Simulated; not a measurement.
`CC(O)CO` and `CC(O)[SeH]` differ in one atom or group.

PBE0-D4/def2-TZVP geometries, multiplicity 1. Each molecule was computed in one conformer, which needn't be the lowest.

Scalar relativity is left out up to krypton.

| property | `CC(O)CO` |
| --- | --- |
| LUMO energy (ωB97M-V/def2-TZVPP) / eV | 2.26 |
| HOMO energy (B3LYP/def2-TZVPP) / eV | -7.42 |
| HOMO–LUMO gap (B3LYP/def2-TZVPP) / eV | 7.87 |
| LUMO energy (PBE0/def2-TZVPP) / eV | 0.85 |
| HOMO–LUMO gap (ωB97M-V/def2-TZVPP) / eV | 12.36 |
| HOMO energy (PBE0/def2-TZVPP) / eV | -7.64 |

(1) Give the same properties after the change, and the shifts. (An estimate is asked.)

Results:

(1) The calculation gave: 
```json
{"property": "LUMO energy (ωB97M-V/def2-TZVPP) / eV", "`CC(O)[SeH]`": "1.99", "shift": "-0.27"}
{"property": "HOMO energy (B3LYP/def2-TZVPP) / eV", "`CC(O)[SeH]`": "-6.38", "shift": "1.04"}
{"property": "HOMO–LUMO gap (B3LYP/def2-TZVPP) / eV", "`CC(O)[SeH]`": "6.26", "shift": "-1.61"}
{"property": "LUMO energy (PBE0/def2-TZVPP) / eV", "`CC(O)[SeH]`": "0.16", "shift": "-0.69"}
{"property": "HOMO–LUMO gap (ωB97M-V/def2-TZVPP) / eV", "`CC(O)[SeH]`": "10.83", "shift": "-1.53"}
{"property": "HOMO energy (PBE0/def2-TZVPP) / eV", "`CC(O)[SeH]`": "-6.61", "shift": "1.03"}
```

With PBE0 the HOMO rises by 1.03 eV and the LUMO falls by 0.69 eV, so the gap narrows by about 1.72 eV. PBE moves the HOMO by 0.56 eV and ωB97M-V by 1.26 eV.

B3LYP here is the variant with VWN-RPA as its local correlation; programs differ in this.

Spin–orbit coupling is left out; it splits and shifts lone-pair levels of the heavy atoms by tenths of an eV.

Positive LUMOs are unbound, so they and the gaps depend on the basis.

Wall-clock times of runs on species here (10 to 13 atoms): PBE0-D4/def2-TZVPP single point (2 runs), 2.2 to 2.7 s each; B97M-V/def2-TZVPP single point, 9 s; wB97M-V/def2-TZVPP single point (2 runs), 8.5 to 11 s each; PBE0-D4/def2-TZVP relaxation (2 runs), 23 to 24 s each; PBE0-D4/def2-TZVP vibrational analysis, 2.5 min. They ran on 4 threads of Arm Neoverse V2. The hosts were shared, and the program was a development build.
